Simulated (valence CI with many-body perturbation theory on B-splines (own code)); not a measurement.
E1 line list for Pa⁵⁹⁺

Calculated by relativistic CI+MBPT: four valence electrons over a frozen Dirac-Fock core [Ar] 3d10, a basis of 11 s, 11 p, 10 d, 8 f, 5 g, 2 h functions for each j, with the one-electron correlation potential Σ1, the two-electron term Σ2, the three-electron term Σ3, Breit, model QED; selected CI, second order for the rest, scaled by the run's own slope (own B-spline code, finite nucleus).

The last digits are not significant, and no measured levels were compared; by estimate large intervals hold to a few tenths of a per cent, small ones and those within an open d or f shell to about a per cent. Among the levels kept, up to 430 cm⁻¹ of a level comes from second order outside the variational space, and about a tenth of that is noise between levels of different J, which matters for small intervals.

Lines 1 to 50 of 572 in falling wavelength, among levels below 1318.9 eV, chosen from the strongest by gf and those to the six lowest levels. Wavelengths and rates use the calculated energies. Electric multipoles are in the length gauge, E1 and E2 with the static RPA response of the core. Weak lines are less certain than strong ones. Lines between different terms over intervals too small for the method are left out, as are lines whose strength nearly cancels. The highest levels of a list are the least certain.

Levels are named by their leading jj configuration (3d3/2^4 stands for four electrons in 3d with j = 3/2), which in mixed levels can hold well under half, so a name can repeat and another be missing. Letters in brackets count levels of one name in rising energy.

| λ vac (nm) | Upper | Lower | A (s⁻¹) | S (a.u.) with core polarisation | S without |
| --- | --- | --- | --- | --- | --- |
| 10.62 | (4s 4p1/2 4d3/2^2) J=3 | (4s^2 4d3/2^2) J=2 | 1.59e+10 | 6.57e-02 | 6.93e-02 |
| 9.909 | (4s 4p1/2 4p3/2 4d3/2) J=4 | (4s^2 4p3/2 4d3/2) J=3 | 1.98e+10 | 8.54e-02 | 9.02e-02 |
| 9.839 | (4s 4p1/2 4d3/2 4d5/2) J=5 | (4s^2 4d3/2 4d5/2) J=4 | 2.29e+10 | 1.18e-01 | 1.25e-01 |
| 9.459 | (4s 4p1/2 4p3/2 4f7/2) J=5 [a] | (4s^2 4p3/2 4f7/2) J=4 [a] | 1.20e+10 | 5.53e-02 | 5.83e-02 |
| 9.455 | (4s 4p1/2 4p3/2 4f5/2) J=4 [b] | (4s^2 4p3/2 4f5/2) J=3 | 1.38e+10 | 5.17e-02 | 5.45e-02 |
| 9.222 | (4s^2 4p3/2^2) J=2 | (4s 4p1/2^2 4p3/2) J=1 | 1.29e+08 | 2.50e-04 | 2.62e-04 |
| 9.215 | (4s 4p1/2 4p3/2 4f7/2) J=5 [b] | (4s^2 4p3/2 4f7/2) J=4 [a] | 1.27e+10 | 5.42e-02 | 5.71e-02 |
| 9.203 | (4s 4p1/2 4d5/2^2) J=5 | (4s^2 4d5/2^2) J=4 | 3.07e+10 | 1.30e-01 | 1.37e-01 |
| 9.197 | (4s 4p1/2 4d3/2 4d5/2) J=3 [b] | (4s^2 4d3/2 4d5/2) J=3 | 1.74e+10 | 4.67e-02 | 4.93e-02 |
| 9.140 | (4s 4p1/2 4p3/2 4f7/2) J=6 | (4s^2 4p3/2 4f7/2) J=5 | 3.32e+10 | 1.63e-01 | 1.71e-01 |
| 9.051 | (4s 4p1/2 4p3/2 4d5/2) J=5 | (4s^2 4p3/2 4d5/2) J=4 | 2.89e+10 | 1.16e-01 | 1.23e-01 |
| 9.046 | (4s 4p1/2 4p3/2 4f7/2) J=5 [c] | (4s^2 4p3/2 4f7/2) J=4 [b] | 2.83e+10 | 1.14e-01 | 1.20e-01 |
| 8.980 | (4s 4p1/2^2 4p3/2) J=2 | (4s^2 4p1/2 4p3/2) J=2 | 2.33e+10 | 4.16e-02 | 4.39e-02 |
| 8.925 | (4s 4p1/2 4d5/2^2) J=3 [a] | (4s^2 4d5/2^2) J=2 | 3.36e+10 | 8.26e-02 | 8.71e-02 |
| 8.900 | (4p1/2^2 4p3/2 4d5/2) J=4 | (4s 4p1/2 4p3/2 4d5/2) J=3 [c] | 2.07e+10 | 6.49e-02 | 6.85e-02 |
| 8.884 | (4s 4p1/2 4p3/2 4f5/2) J=4 [a] | (4s^2 4d3/2 4d5/2) J=4 | 1.58e+10 | 4.93e-02 | 5.20e-02 |
| 8.874 | (4s 4p1/2 4p3/2 4d5/2) J=4 [c] | (4s^2 4p3/2 4d5/2) J=3 | 2.00e+10 | 6.21e-02 | 6.55e-02 |
| 8.856 | (4s 4p1/2 4p3/2^2) J=3 | (4s^2 4p3/2^2) J=2 | 2.74e+10 | 6.58e-02 | 6.95e-02 |
| 8.855 | (4s 4p1/2^2 4f5/2) J=3 | (4s^2 4p1/2 4f5/2) J=2 | 3.58e+10 | 8.59e-02 | 9.05e-02 |
| 8.838 | (4p1/2^2 4p3/2 4d5/2) J=3 | (4s 4p1/2 4p3/2 4d5/2) J=2 [d] | 2.42e+10 | 5.77e-02 | 6.09e-02 |
| 8.828 | (4s 4p1/2^2 4d5/2) J=3 | (4s^2 4p1/2 4d5/2) J=3 | 2.46e+10 | 5.84e-02 | 6.16e-02 |
| 8.762 | (4s 4p1/2 4p3/2 4f5/2) J=4 [d] | (4s^2 4p3/2 4f7/2) J=3 | 1.51e+10 | 4.51e-02 | 4.75e-02 |
| 8.745 | (4s 4p1/2^2 4d5/2) J=3 | (4s^2 4p1/2 4d5/2) J=2 | 3.44e+10 | 7.94e-02 | 8.37e-02 |
| 8.699 | (4s 4p1/2 4p3/2 4f5/2) J=3 [b] | (4s^2 4p3/2 4f5/2) J=3 | 2.01e+10 | 4.57e-02 | 4.81e-02 |
| 8.673 | (4p1/2^2 4p3/2 4d5/2) J=3 | (4s 4p1/2 4p3/2 4d5/2) J=3 [d] | 2.84e+10 | 6.40e-02 | 6.75e-02 |
| 8.651 | (4s 4p1/2^2 4f7/2) J=4 | (4s^2 4p1/2 4f7/2) J=4 | 2.80e+10 | 8.06e-02 | 8.49e-02 |
| 8.630 | (4s 4p1/2^2 4f7/2) J=4 | (4s^2 4p1/2 4f7/2) J=3 | 4.70e+10 | 1.34e-01 | 1.41e-01 |
| 8.626 | (4s 4p1/2 4p3/2 4d3/2) J=3 [c] | (4s^2 4p3/2 4d3/2) J=3 | 3.35e+10 | 7.43e-02 | 7.83e-02 |
| 8.626 | (4s 4p1/2^2 4p3/2) J=2 | (4s^2 4p1/2 4p3/2) J=1 | 2.65e+10 | 4.19e-02 | 4.42e-02 |
| 8.613 | (4s 4p1/2 4p3/2 4f7/2) J=4 [b] | (4s^2 4p3/2 4f7/2) J=4 [a] | 2.23e+10 | 6.34e-02 | 6.69e-02 |
| 8.577 | (4s 4p1/2 4d5/2^2) J=2 [b] | (4s^2 4d5/2^2) J=2 | 3.62e+10 | 5.64e-02 | 5.94e-02 |
| 8.528 | (4s 4p1/2^2 4d3/2) J=1 | (4s^2 4p1/2 4d3/2) J=2 | 5.40e+10 | 4.96e-02 | 5.23e-02 |
| 8.512 | (4p1/2^2 4p3/2 4d5/2) J=4 | (4s 4p1/2 4p3/2 4d5/2) J=4 [b] | 1.72e+10 | 4.72e-02 | 4.98e-02 |
| 8.479 | (4p1/2^2 4p3/2 4d3/2) J=2 | (4s 4p1/2 4p3/2 4d3/2) J=2 [b] | 3.23e+10 | 4.86e-02 | 5.12e-02 |
| 8.476 | (4s 4p1/2 4p3/2 4d5/2) J=2 [c] | (4s^2 4p3/2 4d5/2) J=1 | 3.60e+10 | 5.41e-02 | 5.70e-02 |
| 8.470 | (4s 4p1/2 4d5/2^2) J=4 [b] | (4s^2 4d5/2^2) J=4 | 3.30e+10 | 8.90e-02 | 9.38e-02 |
| 8.447 | (4s^2 4p3/2^2) J=0 | (4s 4p1/2^2 4p3/2) J=1 | 2.75e+08 | 8.19e-05 | 8.60e-05 |
| 8.443 | (4s 4p1/2^2 4f5/2) J=2 | (4s^2 4p1/2 4f5/2) J=3 | 5.50e+10 | 8.17e-02 | 8.60e-02 |
| 8.441 | (4p1/2^2 4p3/2 4d3/2) J=3 | (4s 4p1/2 4p3/2 4d3/2) J=3 [c] | 4.23e+10 | 8.79e-02 | 9.27e-02 |
| 8.374 | (4s 4p1/2 4p3/2 4d5/2) J=2 [b] | (4s^2 4p3/2 4d5/2) J=2 | 3.01e+10 | 4.36e-02 | 4.59e-02 |
| 8.373 | (4s 4p1/2^2 4f7/2) J=3 | (4s^2 4p1/2 4f7/2) J=4 | 5.46e+10 | 1.11e-01 | 1.17e-01 |
| 8.357 | (4s 4p1/2^2 4f5/2) J=3 | (4s^2 4p1/2 4f5/2) J=3 | 3.32e+10 | 6.70e-02 | 7.06e-02 |
| 8.294 | (4s 4p1/2 4d5/2^2) J=3 [b] | (4s^2 4d5/2^2) J=4 | 4.42e+10 | 8.71e-02 | 9.18e-02 |
| 8.259 | (4p1/2^2 4p3/2 4d5/2) J=1 | (4s 4p1/2 4p3/2 4d5/2) J=2 [c] | 6.39e+10 | 5.33e-02 | 5.62e-02 |
| 8.252 | (4s 4p1/2 4p3/2 4f7/2) J=3 [d] | (4s^2 4p3/2 4f7/2) J=2 | 4.45e+10 | 8.64e-02 | 9.09e-02 |
| 8.227 | (4s 4p1/2 4d3/2 4d5/2) J=3 [d] | (4s^2 4d3/2 4d5/2) J=4 | 2.37e+10 | 4.57e-02 | 4.81e-02 |
| 8.226 | (4s 4p1/2^2 4d3/2) J=2 | (4s^2 4p1/2 4d3/2) J=2 | 3.88e+10 | 5.33e-02 | 5.62e-02 |
| 8.206 | (4p1/2^2 4p3/2 4d5/2) J=2 | (4s 4p1/2 4p3/2 4d5/2) J=2 [b] | 4.27e+10 | 5.82e-02 | 6.14e-02 |
| 8.204 | (4s 4p1/2 4p3/2 4f5/2) J=2 [c] | (4s^2 4p3/2 4f5/2) J=1 | 3.33e+10 | 4.54e-02 | 4.78e-02 |
| 8.203 | (4s 4p1/2 4p3/2 4f7/2) J=4 [c] | (4s^2 4p3/2 4f7/2) J=4 [b] | 2.21e+10 | 5.41e-02 | 5.70e-02 |

Run time: a run of the calculation behind this took 2.2 min (wall time) on one thread of Arm Neoverse V2. The host was shared, so the time is rough.
